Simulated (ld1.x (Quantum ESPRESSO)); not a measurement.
Lr PAW: all-electron and pseudo phase curves

```json
{"Element": "lawrencium", "Generator": "ld1.x (Quantum ESPRESSO) 7.5", "Type": "PAW", "Functional": "PBE", "Relativity": "scalar-relativistic", "Frozen core": "[Xe] 4f14 5d10", "Valence charge": "25", "Reference configuration": "5f14 6s2 6p6 6d1 7s1 7p1", "Partial waves": "6s (bound): rcut 1.75, rcutus 2.10 bohr; 7s (bound): rcut 1.75, rcutus 2.10 bohr; 6p (bound): rcut 2.70, rcutus 2.85 bohr; 7p (bound): rcut 2.70, rcutus 2.85 bohr; 6d (bound): rcut 2.90, rcutus 3.45 bohr; 6d channel at 0.34 Ry: rcut 2.90, rcutus 3.45 bohr; 5f (bound): rcut 1.05, rcutus 1.30 bohr; 5f channel at -0.3 Ry: rcut 1.05, rcutus 1.30 bohr", "Local potential": "all-electron potential smoothed inside 2.10 bohr (lloc = -2)", "Core correction": "Bessel-smoothed model core, default radius (core density twice the valence density)", "Augmentation charge": "GAUSS, radius 1.05 bohr"}
```

The phase is arctan(r·u′/u) with u = r·R(r), unwrapped; energies in Ry, scanned from -7 to 5 Ry. A pole is an energy at which the radial function vanishes at the test radius. The pseudo phase is shifted by a multiple of π to meet the all-electron one at the reference energy, and phase errors are pseudo minus all-electron; the curves can meet again beyond the range given. Levels narrower than the energy grid can be missing from the lists of poles. n/a: not evaluated, since a narrow level or a reset projector energy made the automatic matching unsafe.

| channel | radius (bohr) | reference energy (Ry) | poles, all-electron | poles, pseudo | unbroken range about the reference energy with phases within 0.05 rad | phase error 1 Ry above the reference energy (rad) |
| --- | --- | --- | --- | --- | --- | --- |
| s | 3.75 | -0.46 | 0.20, 4.40 | 0.20, 4.41 | the whole range | +0.000 |
| p | 3.75 | -0.14 | -2.31, 1.38 | -2.31, 1.14, 3.80 | below 1.2 | -0.032 |
| d | 3.75 | -0.19 | 0.11, 3.23 | 0.11, 1.02 | below 0.8 | -0.079 |
| f | 3.75 | -0.99 | 2.13 | 2.13 | n/a | n/a |

Phases in the s channel:

```tsv
E (Ry)	all-electron	pseudo
-7.00	1.465	1.465
-6.74	1.463	1.463
-6.48	1.461	1.461
-6.22	1.458	1.458
-5.96	1.455	1.455
-5.70	1.452	1.452
-5.44	1.448	1.448
-5.18	1.446	1.446
-4.92	1.442	1.442
-4.66	1.438	1.438
-4.40	1.433	1.433
-4.14	1.428	1.428
-3.88	1.423	1.423
-3.62	1.416	1.416
-3.36	1.409	1.409
-3.10	1.400	1.400
-2.84	1.390	1.390
-2.58	1.377	1.377
-2.32	1.362	1.362
-2.06	1.342	1.342
-1.80	1.315	1.315
-1.54	1.275	1.275
-1.28	1.209	1.209
-1.02	1.076	1.076
-0.76	0.674	0.674
-0.50	-0.679	-0.679
-0.24	-1.321	-1.321
0.02	-1.505	-1.505
0.28	-1.596	-1.596
0.54	-1.659	-1.659
0.80	-1.717	-1.717
1.06	-1.782	-1.782
1.32	-1.873	-1.873
1.58	-2.036	-2.035
1.84	-2.436	-2.433
2.10	-3.446	-3.438
2.36	-4.149	-4.146
2.62	-4.395	-4.394
2.88	-4.508	-4.508
3.14	-4.574	-4.573
3.40	-4.617	-4.617
3.66	-4.649	-4.649
3.92	-4.675	-4.674
4.18	-4.696	-4.696
4.44	-4.715	-4.714
4.70	-4.733	-4.732
4.96	-4.750	-4.749
```

Cost: the calculation behind this needed 2 s on one thread (processor not recorded).
